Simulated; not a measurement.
The numbers below are computed, except where a source is named.
Species: No2+. Configuration: [Xe] 4f14 5d10 5f14 6p6 7s2 (not the ground configuration). Level of theory: scalar-relativistic Kohn-Sham, PBE, spin-polarised, spherical densities, point nucleus (a radial shooting solver on a logarithmic mesh with Libxc functionals).

Normalised radial functions P(r) = r R(r), r in bohr:

```
   r/bohr * 5d, o 5f (the largest magnitude, 1.39, reaches the edge; | marks zero, & curves that meet)
0.0004936                             &
0.0005746                             &
0.0006743                             &
 0.000785                             &
0.0009212                             &
 0.001072                             &
 0.001259                             &
 0.001465                             &
 0.001719                             &
 0.002002                             &
 0.002349                             &
 0.002735                             &
 0.003209                             &
 0.003736                             &
 0.004384                             &
 0.005104                             &
 0.005989                             &
 0.006973                             &
 0.008182                             &
 0.009526                             &
  0.01118                             &
  0.01301                             o*
  0.01527                             o*
  0.01778                             o*
  0.02086                             o *
  0.02429                             o  *
   0.0285                             o   *
  0.03318                             o    *
  0.03894                             |o    *
  0.04533                             |o      *
   0.0532                             |o       *
  0.06193                             | o       *
  0.07267                             |  o       *
   0.0846                             |   o      *
  0.09928                             |    o   *
   0.1156                             |    * o
   0.1356                             *        o
   0.1579                       *     |         o
   0.1853                  *          |          o
   0.2157              *              |          o
   0.2531              *              |        o
   0.2947                  *          |     o
   0.3458                          *  |o
   0.4026                        o    |      *
   0.4725                  o          |                *
     0.55             o               |                       *
   0.6455         o                   |                          *
   0.7514        o                    |                        *
   0.8818        o                    |                    *
    1.027          o                  |              *
    1.205             o               |        *
    1.402                 o           |    *
    1.646                    o        | *
    1.916                       o     |*
    2.248                         o   *
    2.618                           o *
    3.072                            o*
    3.576                            o*
    4.196                             &
    4.885                             &
    5.733                             &
    6.674                             &
    7.832                             &
    9.118                             &
```

5d: eigenvalue -174.42 eV, 2 radial nodes at r = 0.136, 0.362 bohr, <r> = 0.716 bohr, 90 % of the charge inside 1.04 bohr. 5f: eigenvalue -32.780 eV, 1 radial node at r = 0.356 bohr, <r> = 0.999 bohr, 90 % of the charge inside 1.57 bohr.

The run behind this needed 0.32 s of wall time on one thread (processor not recorded).
